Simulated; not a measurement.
# Molecular dynamics of HF

Input:

```yaml
accuracy: low
crystal:
  lattice:
    - [6.424774, 0.0, 0.0]
    - [0.0, 6.424774, 0.0]
    - [0.0, 0.0, 6.424774]
  atoms:
    - { symbol: F, position: [0.41771874, 0.42257172, 0.97074194] }
    - { symbol: H, position: [0.55745497, 0.4654215, 0.94126719] }
    - { symbol: F, position: [0.32546801, 0.6733566, 0.25885274] }
    - { symbol: H, position: [0.34650633, 0.57956007, 0.14477649] }
    - { symbol: F, position: [0.28381971, 0.2317511, 0.55078247] }
    - { symbol: H, position: [0.32034422, 0.32511625, 0.65505861] }
    - { symbol: F, position: [0.76008319, 0.61274125, 0.91700226] }
    - { symbol: H, position: [0.77363403, 0.64493024, 0.77495275] }
    - { symbol: F, position: [0.03670181, 0.67038882, 0.58718513] }
    - { symbol: H, position: [0.09236358, 0.68100459, 0.45379401] }
    - { symbol: F, position: [0.56057596, 0.58082135, 0.57288489] }
    - { symbol: H, position: [0.48533764, 0.62477093, 0.45486442] }
basis:
  ecutwfc: 500.0
kpoints:
  mp_grid: { grid: [1, 1, 1] }
hamiltonian:
  xc: r2scan
scf:
  occupations: { method: fermi_dirac, width: 0.05 }
  lower_state_search: "off"
md:
  timestep: 0.5
  n_steps: 70
  ensemble: nvt_langevin
  temperature: 400.0
  initial_velocities: maxwell_boltzmann
  seed: 620738
  friction: 0.02
```

Command:

```bash
$ dft run input.yaml --threads 1 --pin off --max-ram 3072MiB --backend cpu --events-out ev --progress --plain --runs-dir out
```

It starts from a partly relaxed structure (largest force component 0.23 eV/Å).

Output, in part (step lines):

```
md step     0: t =     0.00 fs  T =   366.7 K  F+E_penalty+E_count = -4955.48186435 eV  E_kin = 0.568744 eV  (8 SCF iters)
md step     1: t =     0.50 fs  T =   347.5 K  F+E_penalty+E_count = -4955.47215076 eV  E_kin = 0.538937 eV  (7 SCF iters)
md step     2: t =     1.00 fs  T =   350.1 K  F+E_penalty+E_count = -4955.43433478 eV  E_kin = 0.543092 eV  (7 SCF iters)
md step     3: t =     1.50 fs  T =   313.7 K  F+E_penalty+E_count = -4955.38955303 eV  E_kin = 0.486512 eV  (7 SCF iters)
md step     4: t =     2.00 fs  T =   298.0 K  F+E_penalty+E_count = -4955.36924461 eV  E_kin = 0.462180 eV  (7 SCF iters)
md step     5: t =     2.50 fs  T =   266.3 K  F+E_penalty+E_count = -4955.38611768 eV  E_kin = 0.413087 eV  (5 SCF iters)
md step     6: t =     3.00 fs  T =   285.7 K  F+E_penalty+E_count = -4955.42478888 eV  E_kin = 0.443182 eV  (5 SCF iters)
md step     7: t =     3.50 fs  T =   309.1 K  F+E_penalty+E_count = -4955.45858703 eV  E_kin = 0.479477 eV  (5 SCF iters)
[... lines left out ...]
md step    67: t =    33.50 fs  T =   447.3 K  F+E_penalty+E_count = -4955.39448524 eV  E_kin = 0.693839 eV  (5 SCF iters)
md step    69: t =    34.50 fs  T =   452.6 K  F+E_penalty+E_count = -4955.40107665 eV  E_kin = 0.702081 eV  (5 SCF iters)
md step    70: t =    35.00 fs  T =   421.7 K  F+E_penalty+E_count = -4955.37734245 eV  E_kin = 0.654097 eV  (7 SCF iters)
```

The steps, from the saved trajectory:

| time (fs) | T (K) | potential energy less start (eV) |
| --- | --- | --- |
| 0.0 | 367 | 0.000 |
| 1.0 | 350 | 0.048 |
| 2.0 | 298 | 0.113 |
| 3.0 | 286 | 0.057 |
| 4.0 | 309 | 0.012 |
| 5.0 | 280 | 0.066 |
| 6.0 | 240 | 0.149 |
| 7.0 | 238 | 0.163 |
| 8.0 | 241 | 0.120 |
| 9.0 | 238 | 0.095 |
| 10.0 | 218 | 0.115 |
| 11.0 | 219 | 0.163 |
| 12.0 | 206 | 0.186 |
| 13.0 | 263 | 0.155 |
| 14.0 | 250 | 0.139 |
| 15.0 | 259 | 0.155 |
| 16.0 | 256 | 0.165 |
| 17.0 | 237 | 0.159 |
| 18.0 | 248 | 0.169 |
| 19.0 | 249 | 0.185 |
| 20.0 | 275 | 0.168 |
| 21.0 | 270 | 0.156 |
| 22.0 | 272 | 0.186 |
| 23.0 | 286 | 0.210 |
| 24.0 | 317 | 0.202 |
| 25.0 | 331 | 0.185 |
| 26.0 | 336 | 0.193 |
| 27.0 | 298 | 0.218 |
| 28.0 | 310 | 0.201 |
| 29.0 | 400 | 0.143 |
| 30.0 | 430 | 0.141 |
| 31.0 | 407 | 0.204 |
| 32.0 | 395 | 0.200 |
| 33.0 | 425 | 0.122 |
| 34.0 | 436 | 0.072 |
| 35.0 | 422 | 0.105 |

The run went to its last step. The mean temperature of the second half is 16 % below the set value. A run of 0.035 ps of so small a system gives no equilibrium averages. Limits of this set-up: coarse k mesh, low accuracy level.

Mean squared displacements from the first frame to the last, about the centre of mass: F 0.03 Å², H 0.17 Å².

Last frame:

```xyz
12
Lattice="6.4248 0.0000 0.0000 0.0000 6.4248 0.0000 0.0000 0.0000 6.4248" Properties=species:S:1:pos:R:3
F 2.796 2.650 6.264
H 3.572 3.092 5.923
F 2.198 4.237 1.760
H 2.279 3.591 1.025
F 1.605 1.517 3.639
H 2.220 1.912 4.157
F 4.814 3.951 5.990
H 5.270 4.149 5.158
F -0.044 4.364 3.829
H 0.442 3.671 3.484
F 3.686 3.701 3.686
H 3.035 3.946 3.017
```

The run took 9.1 min on 1 CPU thread of a shared host.
